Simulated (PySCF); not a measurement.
Start geometry of `[OH][Ag]1([OH])<-[NH]=CC=[NH]->1` (Ag(dadH)(OH)2) [radical] from a GFN2-xTB structure with every atom displaced at random (by about 0.03 Å) (Å):
```
atom  x, y, z in Å
Ag1   -0.575   -0.713    0.041
N2     1.348   -0.491    0.059
C3     1.708    0.781   -0.042
C4     0.886    1.773   -0.114
N5    -0.490    1.341   -0.138
H6     2.085   -1.162    0.115
H7     2.853    1.032   -0.012
H8     1.082    2.836   -0.181
H9    -1.188    2.106   -0.106
O10   -2.538   -0.639    0.024
H11   -2.960   -1.504   -0.115
O12   -0.612   -2.523    0.169
H13   -1.569   -2.890    0.321
```

Task: What comes out of this run: PBE0-D3(BJ)/def2-SVP geometry optimisation, gas phase, def2 core potentials past Kr in PySCF 2.14.0?

Result: 
```
atom  x, y, z in Å
Ag1   -0.6511   -0.6547    0.0107
N2     1.3663   -0.4680    0.0321
C3     1.7910    0.7903   -0.0008
C4     0.7993    1.7833   -0.0317
N5    -0.4601    1.3617   -0.0379
H6     2.0304   -1.2342    0.0413
H7     2.8587    1.0320   -0.0031
H8     1.0432    2.8504   -0.0500
H9    -1.2242    2.0283   -0.0500
O10   -2.5948   -0.6607    0.0416
H11   -2.8275   -1.4549   -0.4594
O12   -0.6621   -2.5991   -0.0006
H13   -1.4384   -2.8265    0.5299
```

The energy falls by 1.278 eV over 14 energy and gradient evaluations, the largest force component goes from 0.1604 to 3.4e-04 Eh/bohr, and the atoms move by 0.149 Å rms after alignment. The bond that changes most is Ag1–O12 (ends: silver bonded to 2 N and 2 O; oxygen bonded to Ag and H), which lengthens by 0.129 Å. Bonds longer at the end by more than 0.005 Å: 5 of 13; shorter: 6. Among the angles that change most is Ag1–O10–H11, from 113.7° to 103.6°. Among the dihedrals that turn most is N2–Ag1–O12–H13, from 171° to 145°. Rotational constants go from 3829, 1599, 1129 to 3743, 1552, 1100 MHz. The orientation of the end geometry is arbitrary; only internal coordinates are fixed.

The run used 145 basis functions and 132 SCF cycles in all.

Stationary, but not proved a minimum. ⟨S²⟩ = 0.758 (exact for a doublet: 0.75).

Run time: the PBE0-D3(BJ)/def2-SVP geometry optimisation behind this (13 atoms in its input) needed 5.1 min of wall time on one thread of Intel Xeon Platinum 8488C, with a peak memory of 0.67 GiB. The host was shared with other jobs, which can slow a run.
